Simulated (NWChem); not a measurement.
|  | SMILES | formula | geometry optimised at |
|---|---|---|---|
| A | C[Se]I | CH3ISe | PBE0/def2-SVP |
| B | [NH2][Al]([Br])[Cl] | AlNH2BrCl | B3LYP/6-31G* (spherical d) |
| C | C[O][SnH]([Cl])[Cl] | CH4Cl2OSn | PBE-D3(BJ)/def2-SVP |
| D | [SeH][Cd][SeH] | CdH2Se2 | PBE0/def2-SVP |

Q: Rank by dipole moment, lowest first, as NWChem gives it at CAM-B3LYP/def2-SVP; def2 core potentials past Kr. Flexible species stand in one conformer each, which need not be the lowest.

A: D (0.77 D), C (1.14 D), A (1.78 D), B (2.53 D)
